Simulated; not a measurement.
All-electron atom: Sg I in [Rn] 5f14 6d4 7s2.

Calculated with a radial shooting solver on a logarithmic mesh with Libxc functionals: scalar-relativistic Kohn-Sham, exchange-only B88, spin-polarised, spherical densities, point nucleus; open shells are filled with parallel spins first (spin-orbit coupling, left out, can overturn this in heavy ions).

Energy parts (eV):
| part | energy |
|---|---|
| total | -1102877.53 |
| kinetic | 1412619.20 |
| electron-nucleus | -2898248.33 |
| Hartree | 399375.77 |
| exchange | -16624.16 |

Orbitals (lengths in bohr, moments of r in powers of bohr):
| orbital | occ. | eigenvalue (eV) | <r^2> |
|---|---|---|---|
| 1s up | 1 | -166546.3 | 0.0001685 |
| 1s down | 1 | -166546.3 | 0.0001685 |
| 2s up | 1 | -33013.25 | 0.002473 |
| 2s down | 1 | -33013.18 | 0.002473 |
| 2p up | 3 | -25599.33 | 0.002455 |
| 2p down | 3 | -25599.26 | 0.002455 |
| 3s up | 1 | -8698.063 | 0.01599 |
| 3s down | 1 | -8698.047 | 0.01599 |
| 3p up | 3 | -6705.759 | 0.01854 |
| 3p down | 3 | -6705.743 | 0.01854 |
| 3d up | 5 | -5377.751 | 0.01569 |
| 3d down | 5 | -5377.710 | 0.01569 |
| 4s up | 1 | -2398.359 | 0.07190 |
| 4s down | 1 | -2398.305 | 0.07190 |
| 4p up | 3 | -1753.499 | 0.08875 |
| 4p down | 3 | -1753.451 | 0.08875 |
| 4d up | 5 | -1247.479 | 0.09571 |
| 4d down | 5 | -1247.420 | 0.09571 |
| 4f up | 7 | -756.0982 | 0.08822 |
| 4f down | 7 | -756.0452 | 0.08821 |
| 5s up | 1 | -580.8264 | 0.2846 |
| 5s down | 1 | -580.6953 | 0.2846 |
| 5p up | 3 | -370.4513 | 0.3767 |
| 5p down | 3 | -370.3424 | 0.3767 |
| 5d up | 5 | -191.7027 | 0.4968 |
| 5d down | 5 | -191.5930 | 0.4963 |
| 5f up | 7 | -28.3913 | 0.8955 |
| 5f down | 7 | -27.9781 | 0.8760 |
| 6s up | 1 | -90.2826 | 1.303 |
| 6s down | 1 | -89.4732 | 1.288 |
| 6p up | 3 | -39.7989 | 2.144 |
| 6p down | 3 | -38.0744 | 2.094 |
| 6d up | 4 | -3.7234 | 6.679 |
| 6d down | 0 | -1.2571 | 8.934 |
| 7s up | 1 | -6.9887 | 9.894 |
| 7s down | 1 | -4.7225 | 11.70 |

The highest occupied level is 6d up at -3.723 eV. Spin moment in Bohr magnetons: 4. For comparison, the ionisation energy in NIST's Atomic Spectra Database is 7.8 eV (semi-empirical). In exact Kohn-Sham theory the highest level is minus the ionisation energy, but local and semilocal functionals leave it too shallow, through self-interaction and a potential that decays too fast; potentials with the right tail come closer. The density falls to 0.001 e/bohr^3 at r = 4.84 bohr. Summed over all electrons, <r^2> = 87.00 bohr^2, which gives a Langevin (diamagnetic) susceptibility term of -68.9 x 10^-6 cm^3/mol.

Run time: the run behind this needed 0.34 s of wall time on one thread (processor not recorded).
